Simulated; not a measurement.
Isolated molecules relaxed with PBE0-D4/def2-TZVP; ΔE leaves out vibrations. CCSD(T)/CBS adds triple-zeta CCSD(T) − MP2 to the extrapolated MP2 energy (def2 sets, frozen cores). This one scheme is used for every species. DFT in def2-TZVPP. Each species was taken in one conformer, which may not be the lowest.

`[CH3][AlH][SiH2]Cl` + `C=C[SiH3]` → `C=C[SiH2][SiH2]Cl` + `[CH3][AlH2]`  (formal exchange of groups at the Si–Al bond)

`[CH3][AlH][SiH2]Cl`:

Z-matrix (Å, degrees):
```
C
Al 1 1.947
H 1 1.092 2 112.7
H 1 1.096 2 110.4 3 -121.0
H 1 1.095 2 110.7 3 121.5
Si 2 2.466 1 120.3 3 2.3
H 2 1.592 1 121.4 3 -177.9
Cl 6 2.081 2 109.2 1 -1.0
H 6 1.491 2 114.0 1 -119.9
H 6 1.491 2 113.9 1 117.8
```

`C=C[SiH3]`:

Cartesian coordinates in Å:
```
C -1.387 0.419 0.534
C -0.068 0.570 0.451
Si 1.019 -0.539 -0.571
H -1.906 -0.373 0.001
H -2.008 1.076 1.136
H 0.391 1.384 1.010
H 1.747 0.242 -1.608
H 0.174 -1.567 -1.234
H 2.038 -1.213 0.280
```

`C=C[SiH2][SiH2]Cl`:

Cartesian coordinates in Å:
```
C 0.078 0.070 2.350
C -0.605 -0.040 1.213
Si -0.172 0.897 -0.332
Si 0.469 -0.613 -2.004
Cl -1.064 -1.985 -2.233
H -0.180 -0.504 3.235
H 0.925 0.743 2.446
H -1.443 -0.733 1.177
H -1.339 1.667 -0.846
H 0.950 1.834 -0.049
H 1.691 -1.372 -1.635
H 0.689 0.035 -3.323
```

`[CH3][AlH2]`:

```xyz
7

C     0.249    0.142   -0.848
Al   -0.262   -0.167    1.009
H     0.886   -0.651   -1.246
H    -0.650    0.169   -1.476
H     0.757    1.100   -0.989
H    -0.374   -1.646    1.583
H    -0.606    1.054    1.967
```

| level | ΔE (kJ/mol) | difference from CCSD(T)/CBS |
| --- | --- | --- |
| PBE-D4 | 4.4 | -0.3 |
| r2SCANh-D4 | 3.6 | -1.1 |
| PBE | 7.3 | 2.6 |
| r2SCAN | 4.4 | -0.3 |
| r2SCAN0 | 4.8 | 0.1 |
| LC-ωPBE | 5.0 | 0.3 |
| RPA@PBE/def2-TZVPP | 6.3 | 1.6 |
| MP2/def2-SVP | 2.2 | -2.5 |
| HF/def2-TZVPP | 8.0 | 3.3 |
| HF/CBS(def2) | 7.8 | 3.1 |
| CCSD(T)/CBS | 4.7 | 0 |

Largest T1 diagnostic among the species: 0.011.

The D4 term adds −4.6 kJ/mol with B3LYP and −2.6 kJ/mol with PBE0; it sums over pairs of atoms, weighted by their polarisabilities, and B3LYP, whose exchange is more repulsive, gets the larger term. Leaving LDA and LC-ωPBE aside and taking each functional with its dispersion term where it has one, the values, not all of them listed here, spread over 14.2 kJ/mol, from B97M-V to B2PLYP.

B3LYP here is the variant with VWN-RPA as its local correlation; programs differ in this.

CCSD(T)/CBS has its own doubt, a few kJ/mol and more with outer-core shells, so smaller differences from it don't rank the levels.

Wall times of runs on species here (7 to 12 atoms): PBE-D4/def2-TZVPP single point (4 runs), 1.3 to 7 s each; CCSD(T)/def2-SVP single point (4 runs), 0.55 to 8.5 s each; r2SCANh-D4/def2-TZVPP single point (4 runs), 2 to 15 s each; B97M-V/def2-TZVPP single point (4 runs), 4.2 to 20 s each; PBE0-D4/def2-TZVP relaxation (4 runs), 4.3 s to 7.7 min each; PBE0-D4/def2-TZVP vibrational analysis (4 runs), 36 s to 5.8 min each. They ran on 2 to 4 threads of AMD EPYC or Arm Neoverse V1 (where recorded). Some hosts were shared with other jobs. The program was a development build.
